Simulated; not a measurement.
Computed order of ionisation of radium. At each step one electron was removed from each of the four highest sub-shells of the ion before, moves of one valence electron (up to charge 6) and the configuration listed by NIST were tried, and the lowest configuration was kept. Code: a radial shooting solver on a logarithmic mesh with Libxc functionals. Model: scalar-relativistic Kohn-Sham, BLYP, spin-polarised, spherical densities, finite nucleus; Fermi nuclear charge, rms radius of each element as measured or else 0.836 A^(1/3) + 0.57 fm. Open shells are filled with parallel spins first.

species  lowest configuration found  NIST configuration  margin to the next tried (eV)  IE (eV)  NIST IE (eV)    kind
Ra                         [Rn] 7s2                same                          1.723    5.263         5.278    exp.
Ra+                        [Rn] 7s1                same                          1.731   10.307        10.147    exp.
Ra2+                           [Rn]                same                         16.162   33.411            31  theory
Ra3+                       [Hg] 6p5                same                         19.409   43.645            41  theory
Ra4+                       [Hg] 6p4                same                         20.223   54.286            53  theory
Ra5+                       [Hg] 6p3                same                         21.055   67.940            64  theory
Ra6+                       [Hg] 6p2                same                         19.290   79.676            82  theory
Ra7+                       [Hg] 6p1                same                         20.737   91.623            97  theory
Ra8+                           [Hg]                same                         22.388   128.02           124  theory
Ra9+             [Xe] 4f14 5d10 6s1                same                         45.221   143.58           140  theory
Ra10+                [Xe] 4f14 5d10                same                         46.657   208.16           205  theory
Ra11+                 [Xe] 4f14 5d9                same                         93.758   230.47           227  theory
Ra12+                 [Xe] 4f14 5d8                same                         95.050   253.22           250  theory
Ra13+                 [Xe] 4f14 5d7                same                         96.356   276.37           274  theory

Reference values: NIST Atomic Spectra Database (exp. = measured, semi-emp. = semi-empirical, theory = theoretical value adopted there). Open shells are spherical and high-spin; term and fine-structure splittings are not resolved. Spin-orbit splitting is averaged out at the scalar-relativistic level. Tried without a valid solution: [Rn] 5f1 7s1.

Beside tabulated values, note that scalar-relativistic runs lack spin-orbit coupling.

Run times: 15 timed runs behind this took 0.35 to 5.4 s of wall time each (median 0.38 s), on one thread (processor not recorded).
